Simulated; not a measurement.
Exchange energies: the exact (Fock) value of the Kohn-Sham orbitals and density-functional approximations, as 100 (|E| - |E exact|)/|E exact|, negative where the magnitude is too small. Species: Rb [Kr] 5s1; Al2+ [Ne] 3s1; N3+ [He] 2s2; Mo [Kr] 4d5 5s1; Th4+ [Rn]. Calculated with a radial shooting solver on a logarithmic mesh with Libxc functionals: non-relativistic Kohn-Sham, PBE, spin-polarised, spherical densities, point nucleus. Every spin shell is full or empty, so the densities are truly spherical. Functionals are evaluated on that one density, not self-consistently.

\begin{tabular}{lrrrrr}
functional & Rb & Al2+ & N3+ & Mo & Th4+ \\ \hline
exact (hartree) & -97.8067 & -17.6533 & -5.12570 & -119.804 & -414.734 \\
LDA & -5.47 & -8.50 & -12.75 & -5.17 & -3.66 \\
PBEsol & -2.50 & -3.65 & -5.24 & -2.37 & -1.76 \\
PW91 & +0.02 & -0.11 & -0.61 & +0.04 & 0.00 \\
PW86 & +0.02 & +0.64 & +0.75 & -0.05 & -0.47 \\
AM05 & -5.04 & -7.31 & -10.06 & -4.79 & -3.48 \\
B86b & +0.06 & +0.15 & -0.08 & +0.06 & -0.05 \\
G96 & +0.33 & +0.14 & -0.12 & +0.37 & +0.43 \\
APBE & +0.42 & +0.68 & +0.63 & +0.40 & +0.18 \\
revTPSS & -0.82 & -0.28 & +0.31 & -0.84 & -0.94 \\
SCAN & +0.25 & +0.33 & -0.34 & +0.25 & 0.00 \\
TASK & -2.42 & -2.76 & -2.86 & -2.31 & -1.77 \\
MVS & +0.04 & -0.15 & -0.59 & +0.07 & +0.02 \\
\end{tabular}

Run times: 5 timed runs behind this needed 0.07 to 0.25 s of wall time each (median 0.17 s), on one thread (processor not recorded).
